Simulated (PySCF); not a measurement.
Ranking problems on computed properties.

All species are isolated and taken at one optimised geometry, non-relativistic unless stated; the electronic structure was computed with PySCF and density fitting.

Dipoles, sizes and rotational constants follow the conformer. The torsions of the flexible species, by atom-mapped SMILES:
- `[CH3:1][CH2:2][n:3]1[n:4][n:5][c:6]([CH3:7])[c:8]1[C:9]#[N:10]`: C1–C2–N3–N4 -107°
- `[H]/[N:5]=[C:4](/[CH:2]([CH3:1])[CH3:3])[CH2:6][CH2:7][S:8][SiH3:9]`: C1–C2–C4–N5 -115°, C2–C4–C6–C7 176°, C4–C6–C7–S8 -176°, C6–C7–S8–Si9 -73°
- `[O:1]=[C:2]([OH:3])[SiH2:4][O:5][SiH3:6]`: O1–C2–Si4–O5 1°, C2–Si4–O5–Si6 -3°, H–O3–C2–O1 0°
- `[O:1]=[CH:2][c:3]1[cH:4][cH:5][cH:6][n:7][cH:8]1`: O1–C2–C3–C4 0°
- `[CH3:1][CH2:2][n:3]1[n:4][n:5][c:6]([C:7]#[N:8])[c:9]1[CH3:10]`: C1–C2–N3–N4 -91°
- `[O:1]=[CH:2][SiH2:3][P:4]([SiH3:5])[SiH3:6]`: O1–C2–Si3–P4 17°, C2–Si3–P4–Si5 -26°
- `[CH2:1]=[C:2]([C:3]#[N:4])[C:5]([CH3:6])=[C:7]=[O:8]`: C1–C2–C5–C6 0°
- `[N:1]#[C:2][Si:3]1([C:4]([F:5])([F:6])[F:7])[SiH2:8][CH2:9][SiH2:10]1`: C2–Si3–C4–F5 61°
- `[CH3:1][SiH:2]([CH3:3])[PH-:4]`: H–P4–Si2–C1 56°

The conformers of `O=[P@@H](CCCO)c1ccco1`, `CN(C)P1CCOCC1` and `CS[Si@@H]1NCC[Si@H]1N` aren't listed.

Problem. Rank by HOMO–LUMO gap, highest first (PBE0/pcSseg-1 at GFN2-xTB geometries).
A. `O=C(O)[SiH2]O[SiH3]`
B. `[H]/N=C(\CCS[SiH3])C(C)C`
C. `O=[P@@H](CCCO)C1=CC=CO1`
D. `CN(C)P1CCOCC1`
E. `n1n(CC)c(C#N)c(n1)C`
F. `O=Cc1cccnc1`

Solution. A (7.29 eV), B (6.88 eV), C (6.60 eV), D (6.40 eV), E (6.26 eV), F (5.37 eV).

Problem. Give the two extremes of that set in kcal/mol.

Solution. `O=Cc1cccnc1`: 124 kcal/mol; `O=C(O)[SiH2]O[SiH3]`: 168 kcal/mol.

Problem. Rank by dipole moment, highest first (PBE0/pcSseg-1 at GFN2-xTB geometries).
A. `O=C(O)[SiH2]O[SiH3]`
B. `FC(F)(F)[Si]1([SiH2]C[SiH2]1)C#N`
C. `C(C)n1nnc(c1C)C#N`
D. `[H]/N=C(\CCS[SiH3])C(C)C`
E. `CCN1N=NC(C)=C1C#N`
F. `O=C[SiH2]P([SiH3])[SiH3]`
G. `N#CC(C(=C=O)C)=C`

Solution. C (7.69 D), B (5.27 D), G (4.91 D), F (2.32 D), D (1.76 D), E (1.44 D), A (0.85 D).

Problem. Rank by smallest rotational constant, highest first (GFN2-xTB).
A. `O=Cc1cccnc1`
B. `O=C(O)[SiH2]O[SiH3]`
C. `CCn1nnc(C)c1C#N`
D. `CCn1nnc(C#N)c1C`
E. `[SiH]([PH-])(C)C`
F. `C=C(C#N)C(C)=C=O`
G. `[H]/N=C(\CCS[SiH3])C(C)C`

Solution. E (2.094 GHz), A (1.236 GHz), F (1.153 GHz), B (1.007 GHz), C (0.826 GHz), D (0.753 GHz), G (0.464 GHz).

Problem. By how much do the two ends of that ranking differ?

Solution. By 1.630 GHz, between `C[SiH](C)[PH-]` and `[H]/N=C(\CCS[SiH3])C(C)C`.

Problem. Rank by HOMO energy, highest first (PBE0/pcSseg-1 at GFN2-xTB geometries).
A. `[SiH3]P([SiH3])[SiH2]C=O`
B. `n1n(CC)c(c(n1)C)C#N`
C. `CS[Si@@H]1NCC[Si@H]1N`
D. `[H]/N=C(\CCS[SiH3])C(C)C`
E. `O=CC1=CC=CN=C1`

Solution. C (-6.30 eV), D (-6.88 eV), A (-7.08 eV), E (-7.61 eV), B (-7.81 eV).

Timing: 12 timed runs behind this (PBE0/pcSseg-1 NMR shielding; inputs of 12 to 24 atoms) took 9.1 s to 3.3 min of wall time each (median 41 s), on one thread of various Arm Neoverse and Intel Xeon processors (where recorded). Some hosts were shared with other jobs.
